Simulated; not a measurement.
Reactions of C$_{4}$H$_{8}$Si, SMILES `C#CC[SiH2]C`.

Computed with an electronic-structure code on PBE0-D4/def2-TZVP structures; ΔE is electronic, products minus reactants. CCSD(T)/CBS is the MP2 limit (def2-TZVPP, def2-QZVPP) plus CCSD(T) − MP2 in def2-TZVPP, frozen cores. This one scheme is used for every species. Functionals use def2-TZVPP. Each species was taken in one conformer, which may not be the lowest.

```tsv
reaction	ωB97M-V (kJ/mol)	CCSD/CBS(def2) (kJ/mol)
`C#CC[SiH2]C` → `CCC1=C[SiH2]1`	36	43
`C#CC[SiH2]C` + `[AlH2][SiH2]Cl` → `C[SiH2][SiH]([AlH2])Cl` + `C#CC`	-4	-7
`C#CC[SiH2]C` + `N=CF` → `C[SiH2]/N=C/F` + `C#CC`	-56	-56
`C#CC[SiH2]C` + `BOCO` → `BOC[SiH2]C` + `C#CCO`	60	60
```

(1) Give the CCSD(T)/CBS values in the same order. (An estimate is asked.)

Largest T1 diagnostic: 0.013, for `N=CF`.

Results:

(1) The program gave: 41, -8, -55, 60 kJ/mol.

Wall times of runs on species here: CCSD(T)/def2-QZVPP single point (2 runs), 6 s to 5.7 min each. They ran on 2 threads of AMD EPYC 7R13 or Arm Neoverse V2, plus one NVIDIA H100 GPU for one of the runs. Shared hosts and GPUs; development build.
